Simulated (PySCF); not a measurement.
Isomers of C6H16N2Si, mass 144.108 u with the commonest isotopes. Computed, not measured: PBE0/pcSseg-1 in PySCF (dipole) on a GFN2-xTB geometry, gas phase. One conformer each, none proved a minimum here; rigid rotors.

Problem. Order these by rotational constant B, smallest first.
A. `[CH3:1][CH2:2][N:3]1[CH2:4][CH2:5][C@@H:6]([CH3:7])[N:8]1[SiH3:9]` with C1–C2–N3–C4 88°, C2–N3–C4–C5 86°, N3–C4–C5–C6 28°, C4–C5–C6–C7 -130°, C5–C6–N8–Si9 135°
B. `[CH3:1]/[CH:2]=[N:3]\[N:4]([SiH3:5])[CH2:6][CH2:7][CH2:8][CH3:9]` with C2–N3–N4–Si5 -6°, N3–N4–C6–C7 -89°, N4–C6–C7–C8 -178°, C6–C7–C8–C9 -179°
C. `[CH3:1][CH2:2][N:3]1[CH2:4][CH2:5][C@H:6]([SiH3:7])[N:8]1[CH3:9]` with C1–C2–N3–C4 -73°, C2–N3–C4–C5 -135°, N3–C4–C5–C6 26°, C4–C5–C6–Si7 85°, C5–C6–N8–C9 -91°
D. `[CH2:1]=[C:2]([SiH2:3][NH2:4])[N:5]([CH3:6])[CH2:7][CH2:8][CH3:9]` with C1–C2–Si3–N4 -123°, C2–Si3–N4–H 178° and 44°, C1–C2–N5–C6 -159°, C2–N5–C7–C8 -78°, N5–C7–C8–C9 177°
E. `[CH3:1][N:2]([NH:3][SiH:4]([CH3:5])[CH3:6])[CH:7]1[CH2:8][CH2:9]1` with C1–N2–N3–Si4 96°, N2–N3–Si4–C5 -74°, C1–N2–C7–C8 -156°
F. `[CH3:1][C@@H:2]1[CH2:3][CH2:4][CH2:5][N:6]([CH3:7])[N:8]1[SiH3:9]` with C1–C2–C3–C4 179°, C2–C3–C4–C5 53°, C3–C4–C5–N6 -53°, C4–C5–N6–C7 -77°
G. `[CH3:1][CH2:2][N:3]([SiH3:4])/[N:5]=[CH:6]\[CH:7]([CH3:8])[CH3:9]` with C1–C2–N3–Si4 -83°, C2–N3–N5–C6 -171°, N5–C6–C7–C8 -103°
H. `[CH3:1][Si:2]([CH3:3])([CH3:4])[N:5]1[CH2:6][CH2:7][CH2:8][NH:9]1` with Si2–N5–C6–C7 105°, N5–C6–C7–C8 14°, C6–C7–C8–N9 9°, C7–C8–N9–N5 -30°

Solution. B (612.3 MHz), D (670.3 MHz), G (752.6 MHz), E (832.0 MHz), H (1007 MHz), C (1037 MHz), A (1189 MHz), F (1340 MHz).

Problem. Order these by out-of-plane moment Σ m c² = (Ia + Ib − Ic)/2, smallest first.
A. `[CH3:1][CH2:2][N:3]1[CH2:4][CH2:5][C@@H:6]([CH3:7])[N:8]1[SiH3:9]` with C1–C2–N3–C4 88°, C2–N3–C4–C5 86°, N3–C4–C5–C6 28°, C4–C5–C6–C7 -130°, C5–C6–N8–Si9 135°
B. `[CH3:1][Si:2]([CH3:3])([CH3:4])[N:5]1[CH2:6][CH2:7][CH2:8][NH:9]1` with Si2–N5–C6–C7 105°, N5–C6–C7–C8 14°, C6–C7–C8–N9 9°, C7–C8–N9–N5 -30°
C. `[CH3:1][CH2:2][N:3]1[CH2:4][CH2:5][C@H:6]([SiH3:7])[N:8]1[CH3:9]` with C1–C2–N3–C4 -73°, C2–N3–C4–C5 -135°, N3–C4–C5–C6 26°, C4–C5–C6–Si7 85°, C5–C6–N8–C9 -91°
D. `[CH2:1]=[C:2]([SiH2:3][NH2:4])[N:5]([CH3:6])[CH2:7][CH2:8][CH3:9]` with C1–C2–Si3–N4 -123°, C2–Si3–N4–H 178° and 44°, C1–C2–N5–C6 -159°, C2–N5–C7–C8 -78°, N5–C7–C8–C9 177°
E. `[CH3:1][CH2:2][N:3]([SiH3:4])/[N:5]=[CH:6]\[CH:7]([CH3:8])[CH3:9]` with C1–C2–N3–Si4 -83°, C2–N3–N5–C6 -171°, N5–C6–C7–C8 -103°
F. `[CH3:1]/[CH:2]=[N:3]\[N:4]([SiH3:5])[CH2:6][CH2:7][CH2:8][CH3:9]` with C2–N3–N4–Si5 -6°, N3–N4–C6–C7 -89°, N4–C6–C7–C8 -178°, C6–C7–C8–C9 -179°
G. `[CH3:1][N:2]([NH:3][SiH:4]([CH3:5])[CH3:6])[CH:7]1[CH2:8][CH2:9]1` with C1–N2–N3–Si4 96°, N2–N3–Si4–C5 -74°, C1–N2–C7–C8 -156°

Solution. D (41.18 u·Å²), F (56.13 u·Å²), G (56.56 u·Å²), E (71.12 u·Å²), A (93.65 u·Å²), B (106.20 u·Å²), C (110.91 u·Å²).

Problem. Order these by dipole moment, largest first.
A. `[CH3:1][N:2]([NH:3][SiH:4]([CH3:5])[CH3:6])[CH:7]1[CH2:8][CH2:9]1` with C1–N2–N3–Si4 96°, N2–N3–Si4–C5 -74°, C1–N2–C7–C8 -156°
B. `[CH3:1][C@@H:2]1[CH2:3][CH2:4][CH2:5][N:6]([CH3:7])[N:8]1[SiH3:9]` with C1–C2–C3–C4 179°, C2–C3–C4–C5 53°, C3–C4–C5–N6 -53°, C4–C5–N6–C7 -77°
C. `[CH3:1][CH2:2][N:3]1[CH2:4][CH2:5][C@H:6]([SiH3:7])[N:8]1[CH3:9]` with C1–C2–N3–C4 -73°, C2–N3–C4–C5 -135°, N3–C4–C5–C6 26°, C4–C5–C6–Si7 85°, C5–C6–N8–C9 -91°
D. `[CH3:1][CH2:2][N:3]1[CH2:4][CH2:5][C@@H:6]([CH3:7])[N:8]1[SiH3:9]` with C1–C2–N3–C4 88°, C2–N3–C4–C5 86°, N3–C4–C5–C6 28°, C4–C5–C6–C7 -130°, C5–C6–N8–Si9 135°

Solution. B (1.79 D), D (1.65 D), A (1.25 D), C (1.04 D).

```json
{"SMILES": "CCN1CC[C@@H](C)N1[SiH3]", "point group": "C1", "Ia (u·Å²)": "327.97", "Ib (u·Å²)": "425.12", "Ic (u·Å²)": "565.79", "κ": "-0.09", "μa (D)": "0.29", "μb (D)": "1.62", "μc (D)": "0.15"}
{"SMILES": "CN(N[SiH](C)C)C1CC1", "point group": "C1", "Ia (u·Å²)": "224.95", "Ib (u·Å²)": "607.40", "Ic (u·Å²)": "719.23", "κ": "-0.83", "μa (D)": "0.53", "μb (D)": "1.13", "μc (D)": "0.09"}
{"SMILES": "CCN1CC[C@H]([SiH3])N1C", "point group": "C1", "Ia (u·Å²)": "286.82", "Ib (u·Å²)": "487.50", "Ic (u·Å²)": "552.49", "κ": "-0.71", "μa (D)": "0.25", "μb (D)": "0.42", "μc (D)": "0.91"}
{"SMILES": "C/C=N\\N([SiH3])CCCC", "point group": "C1", "Ia (u·Å²)": "219.07", "Ib (u·Å²)": "825.38", "Ic (u·Å²)": "932.19", "κ": "-0.92", "μa (D)": "0.41", "μb (D)": "0.65", "μc (D)": "0.69"}
{"SMILES": "C[C@@H]1CCCN(C)N1[SiH3]", "point group": "C1", "Ia (u·Å²)": "311.66", "Ib (u·Å²)": "377.08", "Ic (u·Å²)": "501.63", "κ": "0.08", "μa (D)": "1.25", "μb (D)": "1.22", "μc (D)": "0.37"}
{"SMILES": "CCN([SiH3])/N=C\\C(C)C", "point group": "C1", "Ia (u·Å²)": "229.43", "Ib (u·Å²)": "671.53", "Ic (u·Å²)": "758.72", "κ": "-0.89", "μa (D)": "0.35", "μb (D)": "0.86", "μc (D)": "0.57"}
{"SMILES": "C[Si](C)(C)N1CCCN1", "point group": "C1", "Ia (u·Å²)": "251.69", "Ib (u·Å²)": "501.91", "Ic (u·Å²)": "541.19", "κ": "-0.86", "μa (D)": "1.37", "μb (D)": "0.84", "μc (D)": "0.29"}
{"SMILES": "C=C([SiH2]N)N(C)CCC", "point group": "C1", "Ia (u·Å²)": "174.63", "Ib (u·Å²)": "754.01", "Ic (u·Å²)": "846.27", "κ": "-0.94", "μa (D)": "0.09", "μb (D)": "1.00", "μc (D)": "0.57"}
```

Run times: 8 timed runs behind this (PBE0/pcSseg-1 NMR shielding; inputs of 25 atoms) took 42 s to 3.6 min of wall time each (median 69 s), on one thread of Arm Neoverse V1 or Intel Xeon at 2.5 GHz (where recorded). Some hosts were shared with other jobs.
